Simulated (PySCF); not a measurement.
States of one metal complex from SC-NEVPT2 in the d shell, PySCF, above the ground state:

| 2S+1 | degeneracy | energy / cm⁻¹ | f (electric dipole) |
| --- | --- | --- | --- |
| 4 | 1 | 0 | – |
| 4 | 2 | 3214 | 0 |
| 4 | 2 | 10604 | 2.5e-05 |
| 4 | 1 | 11170 | 4.6e-05 |
| 4 | 1 | 11256 | 0 |
| 2 | 2 | 17418 | – |
| 2 | 2 | 19938 | – |
| 2 | 1 | 20650 | – |
| 2 | 1 | 20858 | – |
| 4 | 2 | 21078 | 0 |
| 2 | 2 | 21160 | – |
| 2 | 1 | 21432 | – |

Question: Which of these complexes, all computed at model or optimised geometries, gave the data?
A. [Cr(NCH)3]3+ (d3, trigonal planar)
B. [Cr(H2O)6]3+ (d3, octahedral)
C. MnF4 (d3, tetrahedral)
D. [Ni(NCH)3]3+ (d7, trigonal planar)

Answer: D. [Ni(NCH)3]3+ (d7, trigonal planar) has 4A2', then 4E'' at 3214, 4E' at 10604 cm⁻¹ (NEVPT2). The others: MnF4 (d3, tetrahedral) has 4B (from 4T1), then 4B (from 4T1) at 8867, 2A (from 2E) at 8972 cm⁻¹ (NEVPT2); [Cr(H2O)6]3+ (d3, octahedral) has 4A2g-like, then 2Eg-like at 17435, 2Eg-like at 17435 cm⁻¹ (NEVPT2); [Cr(NCH)3]3+ (d3, trigonal planar) has 4A2', then 4E' at 3737, 4A1'' at 4945 cm⁻¹ (NEVPT2).

On [Ni(NCH)3]3+: The geometry is a model, and the complex may not exist in this form. NEVPT2 lifts 4E' from 7961 to 10604 cm⁻¹; on the d shell alone such lifts tend to overshoot. NEVPT2 on the d shell alone tends to put d–d bands too high for such charged or covalently bound ions.

Run times: 4 timed runs behind this (inputs of 5 to 19 atoms) needed 5.8 to 28 s of wall time each, on one thread of AMD EPYC 7R43 or Arm Neoverse V1. The hosts were shared, so the times are rough.
